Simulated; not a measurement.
Isolated molecules relaxed with PBE0-D4/def2-TZVP; ΔE leaves out vibrations. CCSD(T)/CBS is the MP2 limit (def2-TZVPP, def2-QZVPP) plus CCSD(T) − MP2 in def2-TZVPP, frozen cores. Functionals use def2-TZVPP. B3LYP here is the variant with VWN-RPA as its local correlation; programs differ in this. For Ge outer-core shells are correlated without core-valence functions, which leaves a few kJ/mol of doubt a bond. Scalar relativity is left out up to krypton. One conformer a species, not always the lowest.

`OC[CH2][GeH3]` + `CCN[SiH2]Cl` → `CC[N]([GeH3])[SiH2]Cl` + `CCO`  (ligand exchange at a Ge–C bond)

Q: Is it downhill or uphill in electronic energy at CCSD(T)/CBS, and by how much? (Estimate.)

A: Computed: Downhill: ΔE = -6.2 kcal/mol.

Q: What do these levels give: PBE-D4, r2SCAN-D4, PBE0-D4, B3LYP-D4, B2PLYP, PBE, r2SCAN, B3LYP, HF/def2-TZVPP, MP2/def2-TZVPP, CCSD(T)/def2-TZVPP, MP2/CBS(def2)? (An estimate is asked.)

A: The calculation gave: PBE-D4 -5.2, r2SCAN-D4 -5.6, PBE0-D4 -5.4, B3LYP-D4 -6.7, B2PLYP -5.7, PBE -3.7, r2SCAN -5.2, B3LYP -4.3, HF/def2-TZVPP -5.7, MP2/def2-TZVPP -7.4, CCSD(T)/def2-TZVPP -6.9, MP2/CBS(def2) -6.7 kcal/mol.

Largest T1 diagnostic among the species: 0.011.

The D4 term adds −2.4 kcal/mol with B3LYP and −1.4 kcal/mol with PBE0; it sums over pairs of atoms, weighted by their polarisabilities, and B3LYP, whose exchange is more repulsive, gets the larger term. In def2-TZVPP, CCSD(T) changes the Hartree–Fock value by −1.2 kcal/mol (the triples alone add −0.5 kcal/mol) and MP2 changes it by −1.7 kcal/mol.

Wall-clock times of runs on species here (9 to 16 atoms): PBE-D4/def2-TZVPP single point (4 runs), 1.8 to 2.8 s each on 2 to 4 threads, plus one NVIDIA H100 GPU for one of the runs; PBE0-D4/def2-TZVP vibrational analysis (3 runs), 63 s to 3 min each on 2 to 4 threads, plus one NVIDIA H100 GPU for one of the runs. They ran on Arm Neoverse V1 or Intel Xeon at 2.8 GHz (where recorded). Some hosts and some GPUs were shared with other jobs. The program was a development build.
